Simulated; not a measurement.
CH8O2Si2, SMILES `C[SiH](O)O[SiH3]`. Total charge 0; spin multiplicity 1. The structure was optimised at the PBE0-D4/def2-TZVP level. It is one conformer, not always the lowest.

```xyz
13

C    -1.818    0.324   -0.539
Si   -0.280   -0.679   -0.754
O     0.535   -0.010   -2.015
O     0.627   -0.661    0.609
Si    1.459    0.288    1.646
H    -2.439    0.274   -1.437
H    -2.406   -0.042    0.306
H    -1.572    1.373   -0.356
H    -0.555   -2.113   -1.023
H     1.302   -0.475   -2.351
H     1.589   -0.429    2.938
H     0.745    1.575    1.868
H     2.813    0.576    1.106
```

**Question.** What is the dipole moment at r2SCAN/def2-TZVPP? (An estimate is asked.)

**Answer.** The program gave: 0.38 D, with components (0.15, -0.23, -0.27) D in this frame, pointing from negative to positive charge.

**Question.** And with PBE, B3LYP, ωB97M-V? (An estimate is asked.)

**Answer.** Computed: PBE 0.37 D, B3LYP 0.38 D, ωB97M-V 0.39 D.

**Question.** Give the Mulliken charges with r2SCAN, PBE, B3LYP in def2-TZVPP. (Estimate.)

**Answer.** The program gave:
```csv
atom,r2SCAN,PBE,B3LYP
C1,-0.31,-0.37,-0.39
Si2,0.65,0.51,0.63
O3,-0.42,-0.36,-0.40
O4,-0.42,-0.31,-0.39
Si5,0.43,0.33,0.40
H6,0.08,0.11,0.10
H7,0.08,0.10,0.10
H8,0.08,0.11,0.10
H9,-0.12,-0.11,-0.12
H10,0.20,0.18,0.18
H11,-0.08,-0.06,-0.07
H12,-0.08,-0.07,-0.08
H13,-0.08,-0.07,-0.08
```

B3LYP here is the variant with VWN-RPA as its local correlation; programs differ in this.

Wall-clock times of runs on this molecule (13 atoms): PBE0-D4/def2-TZVPP single point, 2.2 s; wB97M-V/def2-TZVPP single point, 2.9 s; PBE0-D4/def2-TZVP relaxation, 51 s. They ran on one NVIDIA H100 GPU, with 2 threads of AMD EPYC 7R13. The hosts and some GPUs were shared, and the program was a development build.
